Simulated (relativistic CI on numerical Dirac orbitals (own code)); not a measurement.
**Line list: Electric-dipole lines, Cm³⁸⁺**

Calculated at this level of theory: Dirac-Coulomb-Breit CI, separate exchange-only KLI orbitals for each configuration, model QED, unscaled Slater integrals (own radial code, finite nucleus).

Configuration list (outside the closed core [Ar] 3d10): 4s²4p⁶4d¹⁰4f¹², 4s²4p⁶4d⁹4f¹³, 4s²4p⁶4d¹⁰4f¹¹5s, 4s²4p⁶4d⁸4f¹⁴, 4s²4p⁶4d¹⁰4f¹⁰5s², 4s²4p⁶4d¹⁰4f¹¹5p, 4s²4p⁵4d¹⁰4f¹³, 4s²4p⁶4d¹⁰4f¹⁰5s5p, 4s²4p⁶4d¹⁰4f¹¹5d, 4s²4p⁶4d¹⁰4f¹⁰5p², 4s²4p⁶4d¹⁰4f¹⁰5s5d, 4s²4p⁶4d⁹4f¹²5s, 4s²4p⁶4d⁹4f¹¹5s², 4s4p⁶4d¹⁰4f¹³, 4s²4p⁴4d¹⁰4f¹⁴, 4s²4p⁶4d¹⁰4f¹¹5f, 4s²4p⁶4d⁸4f¹³5s, 4s²4p⁶4d⁹4f¹²5p, 4s²4p⁶4d¹⁰4f¹¹6s, 4s²4p⁶4d¹⁰4f¹¹5g, 4s²4p⁵4d⁹4f¹⁴, 4s²4p⁶4d¹⁰4f¹¹6p, 4s²4p⁶4d¹⁰4f¹¹6d, 4s²4p⁶4d⁸4f¹³5d, 4s²4p⁵4d¹⁰4f¹²5s, 4p⁶4d¹⁰4f¹⁴, 4s²4p⁶4d¹⁰4f¹¹7s, 4s4p⁶4d⁹4f¹⁴, 4s²4p⁴4d¹⁰4f¹³5s, 4s4p⁶4d¹⁰4f¹²5s, 4s4p⁵4d¹⁰4f¹⁴, 4s4p⁵4d¹⁰4f¹³5s, 4p⁶4d¹⁰4f¹³5s, 4s4p⁶4d¹⁰4f¹²6s. Levels of other configurations are missing.

```csv
λ vac (nm),Lower,Upper,A (s⁻¹),E lower (10³ cm⁻¹),E upper (10³ cm⁻¹)
2.8348,4s²4p⁶4d¹⁰4f¹² ³H4 [11],4s²4p⁶4d⁹4f¹³ ³G°3 [313],5.16e+12,248.1,3775.7
2.8607,4s²4p⁶4d¹⁰4f¹² ¹I6 [9],4s²4p⁶4d⁹4f¹³ ¹H°5 [276],5.35e+12,196.4,3692.0
2.8727,4s²4p⁶4d¹⁰4f¹² ³F4 [5],4s²4p⁶4d⁹4f¹³ ³D°3 [234],2.20e+12,133.3,3614.4
2.8830,4s²4p⁶4d¹⁰4f¹² ³H5 [4],4s²4p⁶4d⁹4f¹³ ³G°4 [216],3.08e+12,117.3,3585.9
3.1401,4s²4p⁶4d¹⁰4f¹² ³H6 [1],4s²4p⁶4d⁹4f¹³ ³G°5 [181],3.80e+12,0.0,3184.7
3.1462,4s²4p⁶4d¹⁰4f¹² ³F4 [2],4s²4p⁶4d⁹4f¹³ ³D°3 [182],2.56e+12,13.3,3191.7
3.2051,4s²4p⁶4d¹⁰4f¹² ³H5 [4],4s²4p⁶4d⁹4f¹³ ³G°4 [183],1.58e+12,117.3,3237.4
3.2543,4s²4p⁶4d¹⁰4f¹² ¹D2 [3],4s²4p⁶4d⁹4f¹³ ¹D°2 [180],2.19e+12,61.8,3134.7
3.2692,4s²4p⁶4d¹⁰4f¹² ³F4 [2],4s²4p⁶4d⁹4f¹³ ³F°4 [175],1.61e+12,13.3,3072.2
3.2703,4s²4p⁶4d¹⁰4f¹² ³H6 [1],4s²4p⁶4d⁹4f¹³ ³H°6 [174],7.04e+11,0.0,3057.8
6.6384,4s²4p⁶4d¹⁰4f¹¹5s ⁵I°8 [14],4s²4p⁶4d¹⁰4f¹¹5p ⁵I8 [192],4.13e+11,1940.0,3446.4
6.6514,4s²4p⁶4d¹⁰4f¹¹5s ³H°6 [18],4s²4p⁶4d¹⁰4f¹¹5p ³I7 [199],6.17e+11,1994.6,3498.0
6.6853,4s²4p⁶4d¹⁰4f¹¹5s ⁵G°6 [30],4s²4p⁶4d¹⁰4f¹¹5p ⁵H7 [224],6.16e+11,2103.4,3599.3
6.6861,4s²4p⁶4d¹⁰4f¹¹5s ³G°5 [16],4s²4p⁶4d¹⁰4f¹¹5p ³H6 [195],5.10e+11,1981.3,3477.0
6.6980,4s²4p⁶4d¹⁰4f¹¹5s ⁵I°8 [14],4s²4p⁶4d¹⁰4f¹¹5p ⁵K9 [190],6.67e+11,1940.0,3433.0
6.7048,4s²4p⁶4d¹⁰4f¹¹5s ⁵I°7 [24],4s²4p⁶4d¹⁰4f¹¹5p ⁵K8 [209],6.60e+11,2059.4,3550.9
6.7149,4s²4p⁶4d¹⁰4f¹¹5s ³I°7 [15],4s²4p⁶4d¹⁰4f¹¹5p ³I7 [193],4.25e+11,1958.3,3447.6
6.7209,4s²4p⁶4d¹⁰4f¹¹5s ³I°7 [15],4s²4p⁶4d¹⁰4f¹¹5p ³H6 [191],6.00e+11,1958.3,3446.2
6.7291,4s²4p⁶4d¹⁰4f¹¹5s ³K°8 [35],4s²4p⁶4d¹⁰4f¹¹5p ³L9 [227],6.57e+11,2116.4,3602.5
6.7630,4s²4p⁶4d¹⁰4f¹¹5s ³L°9 [51],4s²4p⁶4d¹⁰4f¹¹5p ³M10 [252],6.52e+11,2168.9,3647.5
```

Terms are leading LS components. Brackets give the number of a level in order of energy, since labels repeat. The list gives strong lines, with weight on those to low levels, without lines whose two gauges differ by over a factor of 2.5, among the lowest 400 of 9960 levels, so that lines to higher ones, which can be the strongest, are missing. Levels whose partners in the same complex of configurations lie outside the list can be far off, and so can their lines. Rates are taken at the computed energies, electric ones in the length gauge.

At this charge energies of transitions that change n are usually good to better than 1 %, and those within a shell (Δn = 0) to a few per cent. Terms inside the open d or f shell come out 10 to 20 % too wide with unscaled integrals.

LS names give the leading component of a level, which can be under half, so a name can repeat, a term be missing and a line seem to break the LS rules.

Cost: the calculation behind this took 14 s on one thread (processor not recorded).
